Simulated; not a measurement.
Li₈H₈. Charge 0, multiplicity 1. Geometry r2SCAN-D4/def2-SVP, basis def2-TZVP.

```xyz
16

Li    0.2577    2.2151    2.0042
Li   -1.3092    2.1344   -0.2176
Li   -0.4340    0.5087   -2.2256
Li    0.9455   -1.7043   -0.9997
Li   -1.7578   -0.6947   -0.5647
Li    0.4085   -0.7724    1.6564
Li    2.0061    0.6633   -0.0780
Li   -1.5993    0.6148    2.2177
H     2.3801   -1.4271   -2.4258
H     1.7318   -1.1481    0.4772
H     2.5833   -2.1345   -2.2019
H    -1.5025    2.3019    1.5604
H     0.1697    0.6171    2.8128
H    -1.9605    0.9386   -1.3682
H    -1.3830   -0.8341    1.1665
H    -0.5364   -1.2788   -1.8136
```

| run | HOMO (eV) | LUMO (eV) |
| --- | --- | --- |
| A | -2.78 | -1.72 |
| B | -3.96 | -0.33 |
| C | -2.72 | -1.47 |
| D | -3.25 | -1.14 |
| E | -2.89 | -1.88 |

In the singlet, H9 and H11 lie 0.77 Å apart (atoms count from 1), so H2 has formed as a molecule. Another isomer (singlet) lies 2.36 eV lower at PBE0-D4/def2-TZVP; other spin states weren't run for this one.

Problem. The runs used CAM-B3LYP, LDA (SPW92), PBE, PBE0, r2SCAN. Estimate which is which.

Solution. A PBE (0 % exact exchange); B CAM-B3LYP (range-separated); C r2SCAN (0 % exact exchange); D PBE0 (25 % exact exchange); E LDA (SPW92) (0 % exact exchange). Exact exchange lowers occupied and raises empty levels; among semilocal functionals meta-GGAs tend to open the gap a little, and such runs are hard to tell apart. The gap grows from 1.02 eV (LDA (SPW92)) to 3.63 eV (CAM-B3LYP). The restricted singlet is unstable towards broken spin symmetry in Hartree–Fock (as tested in another run); at PBE-D4/def2-TZVP, CAM-B3LYP-D4/def2-TZVP, r2SCAN-D4/def2-TZVP, PBE0-D4/def2-TZVP and others this wasn't settled.

Run times: 5 timed runs behind this (inputs of 16 atoms) took 0.9 to 3.2 s of wall time each (median 1.9 s), on 4 threads of Arm Neoverse V2. Of these: PBE0-D4/def2-TZVP single point, 1.6 s; PBE-D4/def2-TZVP single point, 1.9 s; CAM-B3LYP-D4/def2-TZVP single point, 1.9 s; r2SCAN-D4/def2-TZVP single point, 3.2 s. Launch command: `dft run in.yaml --threads 4 --pin off --events-out ev --progress --plain --max-ram 3916MiB`. This isn't a like-for-like benchmark. The hosts were shared, and the program was a development build.
